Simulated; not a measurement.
All-electron atom: the berkelium ion Bk53+ in [Kr] 4d7.5 5d0.5 (fractional occupations, a model configuration).

Method: scalar-relativistic Kohn-Sham, PBE, spin-polarised, spherical densities, point nucleus; open shells are filled with parallel spins first (spin-orbit coupling, left out, can overturn this in heavy ions); computed with a radial shooting solver on a logarithmic mesh with Libxc functionals.

Energy parts (hartree):
total: -30023.7341
kinetic: 36677.6875
electron-nucleus: -72351.9659
Hartree: 6055.9837
exchange-correlation: -405.4394

Orbitals (lengths in bohr, moments of r in powers of bohr; <r^-3> diverges for s and p1/2):
\begin{tabular}{lrrr}
orbital & occ. & eigenvalue (hartree) & <r^-3> \\ \hline
1s up & 1 & -4965.532 & - \\
1s down & 1 & -4965.530 & - \\
2s up & 1 & -1029.368 & - \\
2s down & 1 & -1029.216 & - \\
2p up & 3 & -855.7418 & 59780 \\
2p down & 3 & -855.6075 & 59800 \\
3s up & 1 & -337.1657 & - \\
3s down & 1 & -337.0889 & - \\
3p up & 3 & -289.2960 & 15160 \\
3p down & 3 & -289.2110 & 15160 \\
3d up & 5 & -252.2637 & 1599 \\
3d down & 5 & -252.1337 & 1598 \\
4s up & 1 & -151.2529 & - \\
4s down & 1 & -150.9159 & - \\
4p up & 3 & -134.0911 & 4989 \\
4p down & 3 & -133.7599 & 4983 \\
4d up & 5 & -119.4412 & 517.5 \\
4d down & 2.5 & -119.1050 & 517.3 \\
4f up & 0 & -106.5501 & 129.8 \\
4f down & 0 & -106.2693 & 130.2 \\
5s up & 0 & -84.83959 & - \\
5s down & 0 & -84.62072 & - \\
5p up & 0 & -77.26320 & 2125 \\
5p down & 0 & -77.04780 & 2125 \\
5d up & 0.5 & -70.47927 & 223.8 \\
5d down & 0 & -70.26164 & 224.2 \\
6d up & 0 & -46.85407 & 121.0 \\
\end{tabular}

The highest occupied level is 5d up at -1917.8 eV. The configuration is held as typed, so some empty levels lie below it. Summed over all electrons, <r^2> = 2.021 bohr^2, which gives a Langevin (diamagnetic) susceptibility term of -1.6 x 10^-6 cm^3/mol.

The run behind this needed 0.18 s of wall time on one thread (processor not recorded).
